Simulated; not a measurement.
# Worked example: the step energy

An elementary step of CH7BOS, singlet (BH₃S ([BH2][SH]) + CH₄O ([CH3][OH]) → CH₅BO ([BH2][O][CH3]) + H₂S; B–S, H–O broken or loosened, B–O, S–H formed or tightened). “Start” and “end” are the PBE0-D4/def2-TZVP structures reached by relaxing down either side of its saddle point, with the molecules still in contact.

Basis: def2-TZVPP and def2-QZVPP; cores frozen in the correlated methods.

Energies in eV:

| quantity | end | start |
| --- | --- | --- |
| Hartree–Fock, triple zeta (X = 3) | -14669.96756 | -14669.46501 |
| Hartree–Fock, quadruple zeta (X = 4) | -14670.47186 | -14669.96061 |
| MP2 correlation, X = 3 | -19.47127 | -19.87002 |
| MP2 correlation, X = 4 | -20.91957 | -21.33788 |
| CCSD(T) correlation, X = 3 | -21.66400 | -21.99375 |

Question: Work out the step energy at the basis limit: extrapolate Hartree–Fock as E(X) = E∞ + A exp(−7.88 √X) and the MP2 correlation as E(X) = E∞ + B X^−2.97 (the exponents that Neese and Valeev fitted for def2-TZVPP and QZVPP), then add CCSD(T) − MP2 in triple zeta.

Answer: Each step is linear, so take the differences first (end − start): Hartree–Fock -0.50255 (X = 3) and -0.51125 (X = 4); MP2 correlation 0.39875 and 0.41831; CCSD(T) correlation 0.32975.
Two points give E∞ = E(4) + w [E(4) − E(3)], with w = 1/(exp(7.88 (2 − √3)) − 1) = 0.1377 for Hartree–Fock and w = 1/((4/3)^2.97 − 1) = 0.7407 for the correlation.
Hartree–Fock: -0.51125 + 0.1377 × (-0.00870) = -0.5124 eV.
MP2 correlation: 0.41831 + 0.7407 × 0.01956 = 0.4328 eV.
CCSD(T) − MP2: 0.32975 − 0.39875 = -0.0690 eV.
Sum: -0.5124 + 0.4328 + (-0.0690) = -0.1486 eV, or -3.43 kcal/mol. Plain CCSD(T) in triple zeta gives -0.1728 eV, so the larger basis shifts the result by 0.0242 eV.

No T1 diagnostic of these runs exceeds 0.013.

Labels in which every atom is bracketed show which atoms are joined, not bond orders.

For scale, one of the runs: CCSD(T)/def2-TZVPP, 233 basis functions, launched by `dft run in.yaml --threads 4 --pin off --events-out ev --progress --plain --max-ram 9574MiB`. The run took 2.2 min on 4 CPU threads of an Arm Neoverse N1 (shared host), with 4.2 GiB of host memory at its peak.
